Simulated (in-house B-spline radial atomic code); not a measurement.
# PBE excitations of No²⁺

Method: PBE. Computed with an all-electron radial atomic-structure program (B-spline basis): linear response of the closed shell [Rn] 5f14 with the functional's adiabatic kernel; scalar-relativistic (spin-free one-electron X2C), finite nucleus, no spin-orbit coupling, no double excitations, S, P, D and F terms only; shells from n = 4 respond. Only terms of natural parity with L up to 3 were computed.

Spin-orbit coupling is strong here, so these LS terms don't match observed levels.

Command:
```bash
python run_td.py task.json out
```
Settings (radii: box in bohr, nucleus in fm):
```
Z                        102
electrons                100
configuration            [Rn] 5f14
hamiltonian              x2c
method                   pbe,pbe
box_radius               29.48
rms_radius               5.89892
intervals                72
```

Time taken, with all properties: 12 s on 1 thread of Arm Neoverse N1, with other jobs on the host.

The lowest states, in the order of their Tamm-Dancoff energies; the method's threshold (minus the highest occupied level) is 20.727 eV. Labels give the largest channel, * marks a mixed state, and oscillator strengths are full-response dipole values. Semilocal kernels can invert the small singlet-triplet splittings of Rydberg terms. Energies in eV:

| state | full response | Tamm-Dancoff | oscillator strength |
| --- | --- | --- | --- |
| 5f → 7s 3F | 4.572 | 4.580 | - |
| 5f → 7s 1F | 4.715 | 4.718 | - |
| 5f → 6d 3P | 7.316 | 7.376 | - |
| 5f → 6d 3F | 7.614 | 7.637 | - |
| 5f → 6d 1F | 8.073 | 8.087 | - |
| 5f → 6d 1P | ? | ? | ? |
| 5f → 7p 3D | 10.439 | 10.444 | - |
| 5f → 7p 1D | ? | ? | - |
| 5f → 8s 3F | 14.435 | 14.437 | - |
| 5f → 8s 1F | 14.467 | 14.468 | - |
| 5f → 7d 3P | 15.635 | 15.642 | - |
| 5f → 7d 3F | 15.698 | 15.701 | - |
| 5f → 7d 1F | 15.771 | 15.773 | - |
| 5f → 7d 1P | 15.913 | 15.967 | 0.00544 |
| 5f → 8p 3D | 16.121 | 16.122 | - |
| 5f → 8p 1D | 16.171 | 16.174 | - |

Task: Where does 5f → 7p 1D lie?

Result: At 10.643 eV in full response, 10.654 eV in Tamm-Dancoff.

Task: Where does 5f → 6d 1P lie?

Result: At 9.145 eV in full response, 9.532 eV in Tamm-Dancoff, oscillator strength 0.277.

Task: How large is the singlet-triplet splitting of 5f → 7s (F terms) in Tamm-Dancoff?

Result: 0.138 eV, from the unrounded values.

Task: What polarisabilities and dispersion coefficient does the method give?

Result: Dipole 8.762 bohr³, quadrupole 22.41 bohr⁵, C6 61.86 hartree·bohr⁶ for two such species.
